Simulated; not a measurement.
trans-[CrF2(en)2]+ (C₄H₁₆CrF₂N₄⁺). The state is a quartet with charge 1. Geometry PBE-D4/def2-SVP; atoms count from 1.

```xyz
27

C     2.3278   -1.4627    0.9740
C     2.6655    0.0078    1.1854
C    -2.1498    1.2138   -1.5532
C    -2.8427    0.2401   -0.6084
Cr   -0.0003    0.0002    0.0008
F    -0.5010    0.6985    1.6264
F     0.5004   -0.6980   -1.6251
N     0.8533   -1.6150    1.0377
N     1.9331    0.8040    0.1699
N    -0.8920    1.6693   -0.9113
N    -1.8951   -0.8575   -0.2944
H     0.5103   -1.4976    2.0049
H     0.5709   -2.5483    0.7077
H     2.8517   -2.0986    1.7184
H     2.6472   -1.7874   -0.0378
H     2.3113    0.3427    2.1822
H     3.7629    0.1708    1.1403
H     2.3402    0.6695   -0.7699
H     1.9740    1.8071    0.3975
H    -1.0885    2.3075   -0.1233
H    -0.2995    2.1684   -1.5892
H    -2.8227    2.0582   -1.8124
H    -1.8690    0.6992   -2.4953
H    -3.0884    0.7445    0.3489
H    -3.7904   -0.1324   -1.0514
H    -1.7627   -1.4770   -1.1103
H    -2.2465   -1.4269    0.4879
```

Single mean-field runs in def2-TZVP are fitted with def2-universal-jkfit.

**Question.** Estimate the Mulliken populations from the PBE0/def2-TZVP orbitals of the program.

**Answer.** 
```tsv
atom	charge (e)	spin (α − β)	d electrons
C1	-0.18	0.00	–
C2	-0.18	0.00	–
C3	-0.18	0.00	–
C4	-0.18	0.00	–
Cr5	0.58	3.18	4.43
F6	-0.54	0.03	–
F7	-0.54	0.03	–
N8	-0.37	-0.07	–
N9	-0.37	-0.07	–
N10	-0.37	-0.07	–
N11	-0.37	-0.07	–
H12	0.29	0.00	–
H13	0.28	0.00	–
H14	0.17	0.00	–
H15	0.18	0.00	–
H16	0.18	0.00	–
H17	0.17	0.00	–
H18	0.29	0.00	–
H19	0.28	0.00	–
H20	0.29	0.00	–
H21	0.28	0.00	–
H22	0.17	0.00	–
H23	0.18	0.00	–
H24	0.18	0.00	–
H25	0.17	0.00	–
H26	0.29	0.00	–
H27	0.28	0.00	–
```
Mulliken values depend strongly on the basis.

**Question.** Where does the spin sit?

**Answer.** Summed by element: C 0.01, Cr 3.18, F 0.06, N -0.27, H 0.02, of 3 unpaired in all. Largest on single atoms: Cr5 3.18, N10 -0.07, N11 -0.07.

**Question.** And the Mayer bond orders between heavy atoms (over 0.3)?

**Answer.** Cr5–F6 0.79 (1.84 Å); Cr5–F7 0.79 (1.84 Å); Cr5–N8 0.51 (2.10 Å); Cr5–N9 0.51 (2.10 Å); Cr5–N10 0.51 (2.10 Å); Cr5–N11 0.51 (2.10 Å); C1–C2 1.02 (1.52 Å); C1–N8 0.95 (1.48 Å); C2–N9 0.95 (1.48 Å); C3–C4 1.02 (1.52 Å); C3–N10 0.95 (1.48 Å); C4–N11 0.95 (1.48 Å).
